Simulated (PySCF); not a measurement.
PySCF input (CCSD(T)/cc-pVDZ):

```python
from pyscf import gto, scf, mp, cc as ccmod

mol = gto.M(
    atom='''
    Si   -0.39944634    0.20754497    0.70030370
    F    -1.58505953   -0.57367170   -0.17303181
    F    -0.41851597    1.63403646   -0.16193260
    Cl    1.38967225   -0.73228897   -0.39938659
    ''',
    basis='cc-pvdz',
    charge=-1,
    spin=0,
    verbose=4,
)

mf = scf.RHF(mol)
mf.conv_tol = 1e-10
mf.max_cycle = 100
mf.kernel()
mp2 = mp.MP2(mf, frozen=12).run()
cc = ccmod.CCSD(mf, frozen=12)
cc.max_cycle = 100
cc.kernel()
et = cc.ccsd_t()
print(f'E(CCSD(T)) = {cc.e_tot + et:.9f}')
```

End of the output:

```
Extra cycle  E= -947.504590682423  delta_E= -1e-11  |g|= 1.38e-06  |ddm|= 5.92e-06
converged SCF energy = -947.504590682423

******** <class 'pyscf.mp.mp2.RMP2'> ********
nocc = 13, nmo = 52
frozen orbitals 12
E(RMP2) = -948.099275951873  E_corr = -0.594685269450479
E(SCS-RMP2) = -948.078608972327  E_corr = -0.574018289903944
E_corr(same-spin) = -0.161081577042266
E_corr(oppo-spin) = -0.433603692408212

******** <class 'pyscf.cc.ccsd.CCSD'> ********
CC2 = 0
CCSD nocc = 13, nmo = 52
frozen orbitals 12
max_cycle = 100
direct = 0
conv_tol = 1e-07
conv_tol_normt = 1e-05
diis_space = 6
diis_start_cycle = 0
diis_start_energy_diff = 1e+09
Init t2, MP2 energy = -948.099275946948  E_corr(MP2) -0.594685264525023
Init E_corr(CCSD) = -0.594685264526068
cycle = 1  E_corr(CCSD) = -0.602241343260652  dE = -0.00755607873  norm(t1,t2) = 0.0638005
cycle = 2  E_corr(CCSD) = -0.614789671733896  dE = -0.0125483285  norm(t1,t2) = 0.020123
cycle = 3  E_corr(CCSD) = -0.615301730635603  dE = -0.000512058902  norm(t1,t2) = 0.0108848
cycle = 4  E_corr(CCSD) = -0.617315936133696  dE = -0.0020142055  norm(t1,t2) = 0.00402827
cycle = 5  E_corr(CCSD) = -0.617297697042009  dE = 1.82390917e-05  norm(t1,t2) = 0.000882811
cycle = 6  E_corr(CCSD) = -0.617218760806062  dE = 7.89362359e-05  norm(t1,t2) = 0.000364278
cycle = 7  E_corr(CCSD) = -0.617220236865415  dE = -1.47605935e-06  norm(t1,t2) = 9.92917e-05
cycle = 8  E_corr(CCSD) = -0.617224054691234  dE = -3.81782582e-06  norm(t1,t2) = 2.93477e-05
cycle = 9  E_corr(CCSD) = -0.617224527177409  dE = -4.72486175e-07  norm(t1,t2) = 1.13954e-05
cycle = 10  E_corr(CCSD) = -0.617224533218164  dE = -6.04075445e-09  norm(t1,t2) = 3.57465e-06
CCSD converged
E(CCSD) = -948.121815215641  E_corr = -0.6172245332181636
CCSD(T) correction = -0.0107028405721739
E(CCSD(T)) = -948.132518056
```
